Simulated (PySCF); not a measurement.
## AtSe and its ions

MN15; At cc-pVDZ-PP with ECP60, Se cc-pVDZ-PP with ECP10; scalar-relativistic core potentials (PySCF 2.14). Neutral (UKS): doublet (π ↑), Re = 2.579 Å, ωe = 232 cm⁻¹, De = 1.80 eV, HOMO -6.82 eV, LUMO -3.58 eV.

AtSe⁺ (UKS): triplet (π ↑↑), Re = 2.473 Å, ωe = 275 cm⁻¹. The energies at the minima are -635.50830 hartree for AtSe and -635.19976 for AtSe⁺.

(1) Work out the adiabatic ionisation energy, without and with harmonic zero-point energies (1 hartree = 27.2114 eV, 1 eV = 8065.5 cm⁻¹), and the change of the bond length.

These are scalar-relativistic numbers at best; spin–orbit coupling would shift them, the dissociation energy most. States were picked by a PBE0 search and need not be the measured ground states.

## Answers

(1) At MN15: 0.30854 hartree = 8.396 eV between the minima; the zero-point term (275.0 − 232.0)/2 cm⁻¹ = +0.003 eV makes it 8.398 eV. Re changes by -10.6 pm against the neutral. The electron leaves a π orbital, and the shorter bond of the ion fits an antibonding orbital, or a change in how ionic the bond is.
